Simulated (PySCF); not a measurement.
The aim was a calculation of C3H10FNSi (SMILES CC(C)N[SiH2]F), singlet, geometry from GFN2-xTB with PBE0/6-31G (PySCF).

Input for PySCF:
```python
from pyscf import gto, scf, dft

mol = gto.M(
    atom='''
Si    1.648751    0.129090   -0.193839
F     1.696183    0.606665    1.341913
N     0.115396   -0.596838   -0.388487
C    -1.141186   -0.029300    0.060870
C    -1.766897    0.872103   -1.005049
C    -2.097067   -1.154926    0.450483
H     1.922743    1.368827   -0.917997
H     2.642726   -0.914161   -0.371689
H    -0.021662   -1.221382   -1.168840
H    -0.916261    0.571097    0.947262
H    -1.987761    0.296494   -1.902603
H    -1.080323    1.673372   -1.267574
H    -2.691321    1.309741   -0.637287
H    -3.016201   -0.746641    0.862336
H    -1.632754   -1.795355    1.195749
H    -2.344222   -1.758637   -0.421233
''',
    basis='6-31g',
    charge=0,
    spin=0,
    verbose=4,
)

mf = dft.RKS(mol)
mf.xc = '25*HF + 0.75*PBE, PBE'
mf.kernel()
```

The log (banner, timings and long lists left out):

```
PySCF version 2.14.0

[INPUT] verbose = 4
[INPUT] num. atoms = 16
[INPUT] num. electrons = 58
[INPUT] charge = 0
[INPUT] spin (= nelec alpha-beta = 2S) = 0
[INPUT] symmetry False subgroup None
[INPUT] Mole.unit = angstrom
[INPUT] Symbol           X                Y                Z      unit          X                Y                Z       unit  Magmom
[...]
nuclear repulsion = 323.067033058777
number of shells = 52
number of NR pGTOs = 196
number of NR cGTOs = 78
basis = 6-31g
ecp = {}

******** <class 'pyscf.dft.rks.RKS'> ********
method = RKS
initial guess = minao
damping factor = 0
level_shift factor = 0
DIIS = <class 'pyscf.scf.diis.CDIIS'>
diis_start_cycle = 1
diis_space = 8
diis_damp = 0
SCF conv_tol = 1e-09
SCF conv_tol_grad = None
SCF max_cycles = 50
direct_scf = True
direct_scf_tol = 1e-13
XC library pyscf.dft.libxc version 7.1.2
    S. Lehtola, C. Steigemann, M. J. T. Oliveira, and M. A. L. Marques,  SoftwareX 7, 1–5 (2018)
XC functionals = 25*HF + 0.75*PBE, PBE
    J. P. Perdew, K. Burke, and M. Ernzerhof,  Phys. Rev. Lett. 77, 3865 (1996)
    J. P. Perdew, K. Burke, and M. Ernzerhof,  Phys. Rev. Lett. 78, 1396 (1997)
    J. P. Perdew, K. Burke, and M. Ernzerhof,  Phys. Rev. Lett. 77, 3865 (1996)
    J. P. Perdew, K. Burke, and M. Ernzerhof,  Phys. Rev. Lett. 78, 1396 (1997)
radial grids:
    Treutler-Ahlrichs [JCP 102, 346 (1995); DOI:10.1063/1.469408] (M4) radial grids

becke partition: Becke, JCP 88, 2547 (1988); DOI:10.1063/1.454033
pruning grids: <function nwchem_prune>
grids dens level: 3
symmetrized grids: False
atomic radii adjust function: <function treutler_atomic_radii_adjust>
small_rho_cutoff = 0
Set gradient conv threshold to 3.16228e-05
Initial guess from minao.
tot grids = 187784
init E= -1958.95062238847
[...]
cycle= 1 E= -2078.86253701293  delta_E= -120  |g|= 43.9  |ddm|= 5.79
[...]
cycle= 2 E= -2141.84744712416  delta_E=  -63  |g|= 30.9  |ddm|= 4.41
[...]
cycle= 3 E= -2190.18141837451  delta_E= -48.3  |g|= 21.4  |ddm|= 7.24
[...]
cycle= 4 E= -2214.3263506153  delta_E= -24.1  |g|=   14  |ddm|= 5.63
[...]
cycle= 5 E= -2225.72255887963  delta_E= -11.4  |g|= 10.2  |ddm|= 3.56
[...]
cycle= 6 E= -2230.21377966115  delta_E= -4.49  |g|= 5.51  |ddm|= 2.58
[...]
cycle= 7 E= -2230.99942702842  delta_E= -0.786  |g|= 2.72  |ddm|= 2.61
[...]
cycle= 8 E= -2231.224615872  delta_E= -0.225  |g|= 0.84  |ddm|= 0.986
[...]
cycle= 9 E= -2231.24978685502  delta_E= -0.0252  |g|= 0.108  |ddm|= 0.205
[...]
cycle= 10 E= -2231.25035949246  delta_E= -0.000573  |g|= 0.0818  |ddm|= 0.0319
[...]
cycle= 11 E= -2231.25080772094  delta_E= -0.000448  |g|= 0.0856  |ddm|= 0.0299
[...]
cycle= 12 E= -2231.25152510345  delta_E= -0.000717  |g|= 0.0775  |ddm|= 0.0352
[...]
cycle= 13 E= -2231.25228451656  delta_E= -0.000759  |g|= 0.0767  |ddm|= 0.037
[...]
cycle= 14 E= -2231.25830263884  delta_E= -0.00602  |g|= 0.0734  |ddm|= 0.299
[...]
cycle= 15 E= -2231.27510321772  delta_E= -0.0168  |g|= 0.13  |ddm|= 1.07
[...]
cycle= 16 E= -2231.26598149737  delta_E= 0.00912  |g|= 0.0778  |ddm|= 0.663
[...]
cycle= 17 E= -2231.26144696282  delta_E= 0.00453  |g|= 0.582  |ddm|= 2.18
[...]
cycle= 18 E= -2231.26786950048  delta_E= -0.00642  |g|= 0.498  |ddm|= 0.198
[...]
cycle= 19 E= -2231.28090408627  delta_E= -0.013  |g|= 0.166  |ddm|= 0.595
[...]
cycle= 20 E= -2231.28265550393  delta_E= -0.00175  |g|= 0.0899  |ddm|=  0.2
[...]
cycle= 21 E= -2231.28301356769  delta_E= -0.000358  |g|= 0.0416  |ddm|= 0.0448
[...]
cycle= 22 E= -2231.28302024126  delta_E= -6.67e-06  |g|= 0.022  |ddm|= 0.0423
[...]
cycle= 23 E= -2231.28308217028  delta_E= -6.19e-05  |g|= 0.022  |ddm|= 0.0163
[...]
cycle= 24 E= -2231.28323181575  delta_E= -0.00015  |g|= 0.0269  |ddm|= 0.0301
[...]
cycle= 25 E= -2231.28366541875  delta_E= -0.000434  |g|= 0.0199  |ddm|= 0.0708
[...]
cycle= 26 E= -2231.28569970411  delta_E= -0.00203  |g|= 0.0652  |ddm|= 0.742
[...]
cycle= 27 E= -2231.28575120747  delta_E= -5.15e-05  |g|= 0.0581  |ddm|= 0.0626
[...]
cycle= 28 E= -2231.28571625296  delta_E= 3.5e-05  |g|= 0.0601  |ddm|= 0.0243
[...]
cycle= 29 E= -2231.28581108583  delta_E= -9.48e-05  |g|= 0.0182  |ddm|= 0.087
[...]
cycle= 30 E= -2231.28592865816  delta_E= -0.000118  |g|= 0.0319  |ddm|= 0.226
[...]
cycle= 31 E= -2231.28597697858  delta_E= -4.83e-05  |g|= 0.0097  |ddm|= 0.0623
[...]
cycle= 32 E= -2231.28598997257  delta_E= -1.3e-05  |g|= 0.0036  |ddm|= 0.0504
[...]
cycle= 33 E= -2231.28599082067  delta_E= -8.48e-07  |g|= 0.00077  |ddm|= 0.00359
[...]
cycle= 34 E= -2231.28599087515  delta_E= -5.45e-08  |g|= 0.000108  |ddm|= 0.0019
[...]
cycle= 35 E= -2231.28599087647  delta_E= -1.32e-09  |g|= 1.48e-05  |ddm|= 0.000419
[...]
cycle= 36 E= -2231.28599087647  delta_E= -4.55e-12  |g|= 1.08e-05  |ddm|= 4.07e-05
[...]
Extra cycle  E= -2231.28599087648  delta_E= -3.64e-12  |g|= 7.27e-06  |ddm|= 1.98e-06
converged SCF energy = -2231.28599087648
```

Task: Diagnose this run.

Result: Exact exchange was typed in per cent. The run ends without an error, but with the wrong result: -2231.28599 Eh against -563.92579 Eh for the correct input (-1667.36 Eh). Signs: functional in use 25*HF + 0.75*PBE, PBE in place of pbe0. Mend: '0.25*HF + 0.75*PBE, PBE'.
```diff
 mf = dft.RKS(mol)
-mf.xc = '25*HF + 0.75*PBE, PBE'
+mf.xc = 'pbe0'
 mf.kernel()
```
